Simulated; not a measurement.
AlH2(NMe2) (C₂H₈AlN). The state is a singlet with charge 0. Geometry PBE0-D4/def2-SVP, basis def2-TZVP.

```
run  HOMO (eV)  LUMO (eV)
  A      -5.46      -1.20
  B      -8.80       1.06
  C      -9.46       1.78
  D      -5.27      -1.52
  E      -6.45      -0.79
  F      -6.60      -0.59
```

Another isomer (singlet) lies 1.54 eV lower at PBE0-D4/def2-TZVP; other spin states weren't run for this one.

The runs used HF, PBE, PBE0, r2SCAN, r2SCAN0, ωB97X-V. Estimate which is which.

A r2SCAN (0 % exact exchange); B ωB97X-V (range-separated); C HF (100 % exact exchange); D PBE (0 % exact exchange); E PBE0 (25 % exact exchange); F r2SCAN0 (25 % exact exchange). Exact exchange lowers occupied and raises empty levels; among semilocal functionals meta-GGAs tend to open the gap a little, and such runs are hard to tell apart. The gap grows from 3.74 eV (PBE) to 11.25 eV (HF).

Time and hardware: 6 timed runs behind this (inputs of 12 atoms) took 1.1 to 5.5 s of wall time each (median 2.3 s), on 2 threads of Intel Xeon 6975P-C. The hosts were shared, and the program was a development build.
